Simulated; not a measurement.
Results of a calculation; reference values are marked as such.
Isoelectronic series with 1 electrons, each ion in its NIST ground configuration. Level of theory: scalar-relativistic Kohn-Sham, LDA (Slater exchange, Perdew-Wang correlation), spin-polarised, spherical densities, finite nucleus; open shells are filled with parallel spins first (spin-orbit coupling, left out, can overturn this in heavy ions); Fermi nuclear charge, rms radius of each element as measured or else 0.836 A^(1/3) + 0.57 fm (a radial shooting solver on a logarithmic mesh with Libxc functionals). Total energies (hartree) and orbital eigenvalues (eV):

ion	configuration	E (hartree)	1s up
H	1s1	-0.47872	-7.3204
F8+	1s1	-40.19297	-1039.429
Cl16+	1s1	-144.35979	-3824.893
Mn24+	1s1	-314.08544	-8393.509
As32+	1s1	-551.20229	-14794.72
Nb40+	1s1	-858.38263	-23100.79
In48+	1s1	-1239.29477	-33410.95
La56+	1s1	-1698.8438	-45858.03
Tb64+	1s1	-2243.5212	-60617.78
Ta72+	1s1	-2881.8976	-77922.33
Tl80+	1s1	-3625.5448	-98085.01
Ac88+	1s1	-4490.0214	-121527.1
Bk96+	1s1	-5497.1744	-148839.9
Db104+	1s1	-6678.0511	-180863.3

Cost: 14 timed runs behind this needed 0.01 to 0.03 s of wall time each (median 0.02 s), on one thread (processor not recorded).
